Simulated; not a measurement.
Consider the hydrogenolysis of the Si–N bond: `C[SiH](N)BCl` + H₂ → `C[SiH2]BCl` + NH₃.

Computed with an electronic-structure code on PBE0-D4/def2-TZVP structures; ΔE is electronic, products minus reactants. CCSD(T)/CBS adds triple-zeta CCSD(T) − MP2 to the extrapolated MP2 energy (def2 sets, frozen cores). This one scheme is used for every species. DFT in def2-TZVPP. B3LYP here is the variant with VWN-RPA as its local correlation; programs differ in this. HSE06 is defined as in plane-wave codes. One conformer a species, not always the lowest.

`C[SiH](N)BCl`:

Z-matrix (Å, degrees):
```
C
Si 1 1.869
H 1 1.093 2 111.0
H 1 1.093 2 110.2 3 -119.3
H 1 1.092 2 111.0 3 120.5
N 2 1.727 1 109.3 3 -62.4
B 2 2.017 1 113.0 3 177.6
H 2 1.504 1 107.0 3 62.2
H 6 1.008 2 119.2 1 -163.3
H 6 1.008 2 120.2 1 55.0
Cl 7 1.746 2 119.2 1 -38.7
H 7 1.196 2 125.7 1 143.1
```

H₂:

Cartesian coordinates in Å:
```
H -0.359 -0.040 0.092
H 0.359 0.040 -0.092
```

`C[SiH2]BCl`:

Cartesian coordinates in Å:
```
C 1.485 0.013 -0.040
Si -0.243 0.707 0.153
B -1.697 -0.669 -0.090
Cl -1.302 -2.331 -0.445
H 1.618 -0.418 -1.034
H 2.240 0.790 0.100
H 1.667 -0.776 0.694
H -0.486 1.798 -0.838
H -0.419 1.313 1.506
H -2.864 -0.426 -0.006
```

NH₃:

Z-matrix (Å, degrees):
```
N
H 1 1.013
H 1 1.013 2 107.1
H 1 1.013 2 107.1 3 -114.5
```

```tsv
level	ΔE (kJ/mol)	difference from CCSD(T)/CBS
LDA (SPW92)	23.0	-1.2
PBE-D4	20.5	-3.7
revPBE-D4	24.8	0.6
BLYP-D4	25.7	1.5
r2SCAN-D4	25.5	1.3
PBE0-D4	19.9	-4.3
B3LYP-D4	24.2	0.0
r2SCANh-D4	24.9	0.7
r2SCAN0-D4	24.1	-0.1
HSE06-D4	19.7	-4.5
BHLYP-D4	23.6	-0.6
CAM-B3LYP-D4	23.9	-0.3
ωB97X-V	22.5	-1.7
ωB97M-V	24.6	0.4
B2PLYP	20.9	-3.3
PBE-QIDH	21.5	-2.7
PBE	15.2	-9.0
revPBE	11.5	-12.7
BLYP	14.7	-9.5
r2SCAN	24.0	-0.2
B3LYP	15.8	-8.4
r2SCANh	23.3	-0.9
HSE06	15.3	-8.9
BHLYP	16.9	-7.3
LC-ωPBE	18.9	-5.3
RPA@PBE/def2-TZVPP	19.0	-5.2
HF/def2-SVP	2.5	-21.7
MP2/def2-SVP	17.4	-6.8
CCSD/def2-SVP	7.9	-16.3
CCSD(T)/def2-SVP	9.8	-14.4
HF/def2-TZVPP	11.4	-12.8
MP2/def2-TZVPP	28.8	4.6
SCS-MP2/def2-TZVPP	24.6	0.4
CCSD/def2-TZVPP	18.9	-5.3
CCSD(T)/def2-TZVPP	21.6	-2.6
HF/def2-QZVPP	12.0	-12.2
SCS-MP2/def2-QZVPP	26.3	2.1
HF/CBS(def2)	12.0	-12.2
MP2/CBS(def2)	31.4	7.2
CCSD/CBS(def2)	21.6	-2.6
CCSD(T)/CBS	24.2	0
```

(1) What do rigid-rotor, harmonic-oscillator terms from PBE0-D4/def2-TZVP frequencies (298.15 K, 1 bar) make of the CCSD(T)/CBS value? (Best estimate.)

Largest T1 diagnostic among the species: 0.012.

## Answers

(1) Computed: ΔZPE = +16.1 kJ/mol, ΔH = +37.1 kJ/mol, ΔS = 29 J/(mol·K), ΔG = +28.6 kJ/mol. Modes under 50 cm⁻¹ make the entropy rough.

The D4 term adds +8.4 kJ/mol with B3LYP and +4.7 kJ/mol with PBE0; it sums over pairs of atoms, weighted by their polarisabilities, and B3LYP, whose exchange is more repulsive, gets the larger term. In def2-TZVPP, CCSD(T) changes the Hartree–Fock value by +10.2 kJ/mol (the triples alone add +2.6 kJ/mol) and MP2 changes it by +17.4 kJ/mol.

CCSD(T)/CBS has its own doubt, a few kJ/mol and more with outer-core shells, so smaller differences from it don't rank the levels.

Wall-clock times of runs on species here (2 to 12 atoms): BLYP-D4/def2-TZVPP single point (4 runs), 0.1 to 1.6 s each on 2 to 4 threads; PBE-D4/def2-TZVPP single point (4 runs), 0.1 to 2 s each on 2 to 4 threads; LC-wPBE/def2-TZVPP single point (3 runs), 0.75 to 2.2 s each on 2 to 4 threads; r2SCANh-D4/def2-TZVPP single point (4 runs), 0.2 to 3.6 s each on 2 to 4 threads; CCSD(T)/def2-QZVPP single point (2 runs), 0.15 to 10 s each on 2 threads; PBE0-D4/def2-TZVP vibrational analysis (4 runs), 0.15 to 99 s each on 2 to 4 threads. They ran on AMD EPYC 7R13 or Intel Xeon Platinum 8581C (where recorded). Some hosts were shared, and the program was a development build.
